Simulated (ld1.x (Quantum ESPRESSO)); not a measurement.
Building the PAW potential for N (LDA (PZ), non-relativistic).

ld1.x (Quantum ESPRESSO) 7.5 input, shortened:

```
&input
   title='N', zed=7., rel=0, dft='PZ', iswitch=3,
   config='[He] 2s2 2p3'
 /
 &inputp
   pseudotype=3, lpaw=.true., tm=.true., lloc=-1, rcloc=1.75,
   nlcc=.true., new_core_ps=.true.,
   which_augfun='BESSEL', rmatch_augfun=0.45
 /
4
2S  1  0   2.00   0.00  0.55  0.70  0.0
2S  1  0   0.00   0.85  0.55  0.70  0.0
2P  2  1   3.00   0.00  2.20  2.40  0.0
2P  2  1   0.00   0.50  2.20  2.40  0.0
 &test
   configts(1)='2s2 2p3'
 /
```

All-electron outer shells of the reference configuration (LDA (PZ), non-relativistic, ld1.x):

```csv
shell,level (eV),outermost node (bohr),outermost maximum (bohr)
2s,-18.40,0.32,1.02
2p,-7.25,–,0.97
```

Calculated quality:

| Quantity | Value |
| --- | --- |
| Cutoffs needed | 70 Ry and 90 Ry (the cutoffs (Ry, on a coarse ladder) from which the occupation-weighted sum of valence levels, in a spherical-Bessel basis at the reference potential, stays within 10 and 1 mRy of its value at 400 Ry) |
| Ghost test | no extra level below or beside the all-electron valence levels (s, p, d, f tested) (spherical-Bessel basis up to 400 Ry, 20 bohr box) |
| Configuration tests | test run stopped at test 8 of 9 (negative rho) |
| Lowest eigenvalue of the overlap operator | 0.23 (p channel) |

Generation and tests took about 1.2 s on one core of a shared server CPU.
